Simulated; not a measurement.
F2Ge, SMILES `[F][Ge][F]` (charge 0, multiplicity 1).

Cartesian coordinates (Å):
```xyz
3

F      1.3218    -0.3840     0.0000
Ge    -0.0017     0.7736     0.0000
F     -1.3202    -0.3896     0.0000
```
Charge 0, spin multiplicity 1.

Give the natural occupations of the active orbitals, the CASSCF energy and the corrected energy for frozen-core fic-MRCISD+Q@CASSCF(2e,2o)/cc-pVTZ // B3LYP-D3(BJ)/def2-TZVP.


```yaml
natural_occupations: 1.94, 0.06
CASSCF energy: -2274.4570 Ha
corrected_energy: -2275.1125 Ha
weight_of_the_reference: 0.903
```
